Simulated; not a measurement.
**Redistribution: SnH3Cl + C2H7NSn → SnH3(NH2) + C2H5ClSn**

Gas-phase species: SnH3Cl `[Cl][SnH3]`, singlet; C2H7NSn `C[CH2][Sn][NH2]`, singlet; SnH3(NH2), singlet; C2H5ClSn `C[CH2][Sn][Cl]`, singlet. The partners trade Cl for NH2; both sit on Sn, so the bond types are kept.

Shapes, held fixed at every level: PBE0-D4/def2-TZVP. Flexible molecules stand in one conformer, not always the lowest. Programs: an electronic-structure code. The zero-point and thermal change to 298 K, harmonic and unscaled (PBE0-D4/def2-TZVP), is -0.2 kJ/mol.

Question: Estimate ΔH(298 K) of this reaction.

Answer: The highest level, CCSD(T)/def2-TZVPP, gives ΔH(298 K) = +8.0 kJ/mol; the levels span +5.1 to +10.7. The column of differences is taken from that level and isn't an error. No measured value is set beside it here. For atoms past krypton def2 sets carry core potentials with scalar relativity. Outer-core shells of Sn are correlated, in sets that cover them unevenly.

```tsv
level	kind	ΔH(298 K) (kJ/mol)	less CCSD(T)/def2-TZVPP
HF/def2-TZVPP	Hartree–Fock	+5.1	-2.9
PBE-D4/def2-TZVPP	GGA	+7.4	-0.6
B3LYP-D4/def2-TZVPP	global hybrid	+6.5	-1.5
PBE0-D4/def2-TZVPP	global hybrid	+6.5	-1.5
B2PLYP/def2-TZVPP	double hybrid	+8.0	0.0
CCSD/def2-SVP	coupled cluster or CI	+10.7	+2.7
CCSD/def2-TZVPP	coupled cluster or CI	+7.1	-0.9
CCSD(T)/def2-TZVPP	coupled cluster or CI	+8.0	0.0
```

Time and hardware: 28 timed runs behind this (inputs of 5 to 11 atoms) took 0.65 s to 3 min of wall time each (median 4 s), on 2 to 4 threads of Arm Neoverse V1 or Arm Neoverse V2 (where recorded). Among them: PBE-D4/def2-TZVPP single point (4 runs), 1.1 to 2.5 s each; PBE0-D4/def2-TZVP vibrational analysis (4 runs), 15 s to 2.4 min each. This isn't a like-for-like benchmark. Some hosts were shared, and the program was a development build.
